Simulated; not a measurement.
Reactions of C3H6BClO, SMILES `CC1(Cl)CBO1`.

Isolated molecules relaxed with PBE0-D4/def2-TZVP; ΔE leaves out vibrations. CCSD(T)/CBS adds triple-zeta CCSD(T) − MP2 to the extrapolated MP2 energy (def2 sets, frozen cores). This one scheme is used for every species, atoms too. For atomizations the MP2-based limit and the directly extrapolated one differ by several kJ/mol either way, and by 10 to 25 for some Ge, Se and Sn compounds, so smaller differences from it don't rank the levels. Open shells (•) are unrestricted, without spin–orbit coupling. Spin–orbit coupling would lower the free atoms: a little for B, C, Cl, O. Bonds to Ge are less sure, by a few kJ/mol each and by 10 to 20 or more in all where they break to atoms, as the def2 sets lack core-valence functions. Scalar relativity is left out up to krypton. Each species was taken in one conformer, which may not be the lowest. Close contacts that the SMILES don't draw, and that count in the energies: Cl···B 2.09 Å in `BC(C)(Cl)C=O`.

| reaction | HF/CBS(def2) (eV) |
| --- | --- |
| `CC1(Cl)CBO1` → `BC(C)(Cl)C=O` | 1.44 |
| `CC1(Cl)CBO1` + H₂ → `ClC1CBO1` + CH₄ | -0.71 |
| `CC1(Cl)CBO1` + `[OH][Ge]([Cl])([Cl])[Cl]` → `C[O][Ge]([Cl])([Cl])[Cl]` + `ClC1CBO1` | 0.64 |
| `CC1(Cl)CBO1` → `ClC1CBO1` + `[CH2]` (triplet) | 3.17 |
| `CC1(Cl)CBO1` → `C=CB(Cl)CO` | -0.04 |
| `CC1(Cl)CBO1` → B• + 3 C• + Cl• + 6 H• + O• | 37.05 |
| `CC1(Cl)CBO1` → `C=C(Cl)BOC` | -0.10 |
| `CC1(Cl)CBO1` + `NB(F)S` → `CSB(N)F` + `ClC1CBO1` | 0.31 |

Give the CCSD(T)/CBS values in the same order. (Best estimate.)

The calculation gave: 1.48, -0.45, 0.78, 4.77, 0.20, 50.18, 0.21, 0.37 eV.

Largest T1 diagnostic: 0.014, for B•.

Wall-clock times of runs on species here (2 to 12 atoms): PBE0-D4/def2-TZVP relaxation (12 runs), 0.15 to 51 s each; PBE0-D4/def2-TZVP vibrational analysis (8 runs), 0.15 s to 5 min each. They ran on 2 to 4 threads of various AMD EPYC and Arm Neoverse processors (where recorded). Some hosts were shared with other jobs. The program was a development build.
